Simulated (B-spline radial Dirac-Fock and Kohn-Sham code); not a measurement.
# Ionisation energies of radium ions, computed and tabulated

Method: Dirac-Fock ΔSCF + Breit + QED. Computed with a radial finite-basis atomic code. Each value is the difference of the configuration-average energies of two neighbouring ions in their tabulated ground configurations. No correlation. NIST's values refer to the lowest levels; many for high charge states are themselves semi-empirical or theoretical. Where a p, d or f shell is open in either ion the computed value averages over both j values and all terms, while the table refers to the lowest levels; that difference holds spin-orbit splitting (largest in heavy or highly charged ions), term energies where several electrons share open shells, and correlation, and it can reach 10 % or more.

```tsv
ion	configuration	computed (eV)	NIST (eV)	kind	NIST − computed (eV)
Ra⁷⁴⁺	[Ne] 3s2 3p2	9638.9	10190 ± 90	theoretical	+551.10
Ra⁷⁵⁺	[Ne] 3s2 3p1	9800.1	10360 ± 100	theoretical	+559.90
Ra⁷⁶⁺	[Ne] 3s2	10719.6	10720 ± 110	theoretical	+0.45
Ra⁷⁷⁺	[Ne] 3s1	10888.0	10890 ± 120	theoretical	+2.03
Ra⁷⁸⁺	[He] 2s2 2p6	23950.2	22900 ± 120	theoretical	-1050.19
Ra⁷⁹⁺	[He] 2s2 2p5	24386.1	23300 ± 140	theoretical	-1086.13
Ra⁸⁰⁺	[He] 2s2 2p4	24825.7	23750 ± 150	theoretical	-1075.74
Ra⁸¹⁺	[He] 2s2 2p3	25269.0	24160 ± 160	theoretical	-1109.03
Ra⁸²⁺	[He] 2s2 2p2	25716.0	27830 ± 170	theoretical	+2113.99
Ra⁸³⁺	[He] 2s2 2p1	26166.7	28370 ± 190	theoretical	+2203.32
Ra⁸⁶⁺	1s2	116846.5	116853.5 ± 0.5	theoretical	+7.04
Ra⁸⁷⁺	1s1	118928.6	118929.5 ± 1.1	theoretical	+0.87
```
